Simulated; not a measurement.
A structure relaxed at PBE0-D4/def2-SVP, charge 0, singlet:

```xyz
13

Ga   -0.1494    1.9494   -0.8202
Se   -1.0424   -0.3636   -0.0030
C    -0.1682   -0.3840    1.7267
C     0.2329   -1.4672   -0.9579
H     0.8591   -0.0113    1.6189
H    -0.1821   -1.4012    2.1392
H    -0.7370    0.2903    2.3802
H     1.2323   -1.0189   -0.8789
H     0.2203   -2.4871   -0.5518
H    -0.0820   -1.4808   -2.0095
H    -0.9905    2.8892    0.1294
H    -0.5547    1.8275   -2.3418
H     1.3617    1.6577   -0.4311
```

Give its formula, name or SMILES and point group.

Ga(SeMe2)H3 (C₂H₉GaSe). Point group Cs (tolerance 0.1 Å).

Summarise the bond lengths by kind (pairs closer than 1.2 times the sum of covalent radii, bridged metal pairs left out).

2 × C–Se 1.94 Å; 1 × Ga–Se 2.61 Å; 6 × C–H 1.10 Å; 3 × Ga–H 1.58 to 1.59 Å.

The PBE0-D4/def2-SVP relaxation behind this (13 atoms in its input) needed 40 s of wall time on 2 threads of AMD EPYC 7R13. The host was shared with other jobs. The program was a development build.
